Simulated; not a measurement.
Results of a calculation; reference values are marked as such.
Q: Cm2+, 94 electrons, occupied as [Rn] 5f7 6d1 (not the ground configuration). Code: a radial shooting solver on a logarithmic mesh with Libxc functionals. Model: Dirac Kohn-Sham, PBEsol, spin-unpolarised, spherical densities, finite nucleus; open shells are shared between the two j in proportion to 2j + 1; Fermi nuclear charge, rms radius 5.8153 fm. Some entries of the table are withheld. Estimate them.

orbital,occ.,eigenvalue (eV),<r^2> (bohr^2),r(max) (bohr)
1s1/2,2,-128335.6,0.0002320,0.007514
2s1/2,2,-24379.34,0.003392,0.04548
2p1/2,2,-23576.08,0.002310,0.03202
2p3/2,4,-18839.48,0.003469,0.04148
3s1/2,2,-6251.046,0.02197,0.1286
3p1/2,2,-5877.570,0.01962,(1)
3p3/2,4,-4774.118,0.02569,(2)
3d3/2,4,-4179.221,0.01916,0.1052
3d5/2,6,-3960.789,0.02076,0.1102
4s1/2,2,-1644.431,0.1010,0.2856
4p1/2,2,-1472.518,0.1000,0.2810
4p3/2,4,-1178.562,0.1266,0.3168
4d3/2,4,(3),0.1245,0.3038
4d5/2,6,(4),0.1328,0.3139
4f5/2,6,-489.8722,0.1232,0.2641
4f7/2,8,-475.4848,0.1271,0.2685
5s1/2,2,-385.3391,0.4217,0.5865
5p1/2,2,-316.0946,0.4530,0.6004
5p3/2,4,-242.7099,0.5735,0.6731
5d3/2,4,(5),0.7079,0.7190
5d5/2,6,(6),0.7584,0.7423
6s1/2,2,-69.4891,2.029,1.235
6p1/2,2,-48.9410,2.521,1.340
6p3/2,4,-36.9703,3.408,1.542
5f5/2,3,-21.2698,(7),0.9102
5f7/2,4,-19.8626,(8),0.9284
6d3/2,0.4,-14.9995,7.349,2.071
6d5/2,0.6,-14.1680,8.055,2.169

A: 
(1) 3p1/2 r(max) (bohr): 0.1187
(2) 3p3/2 r(max) (bohr): 0.1374
(3) 4d3/2 eigenvalue (eV): -904.3391
(4) 4d5/2 eigenvalue (eV): -851.0595
(5) 5d3/2 eigenvalue (eV): -140.7879
(6) 5d5/2 eigenvalue (eV): -129.8229
(7) 5f5/2 <r^2> (bohr^2): 1.763
(8) 5f7/2 <r^2> (bohr^2): 1.878

Time and hardware: the run behind this needed 0.24 s on one thread (processor not recorded).
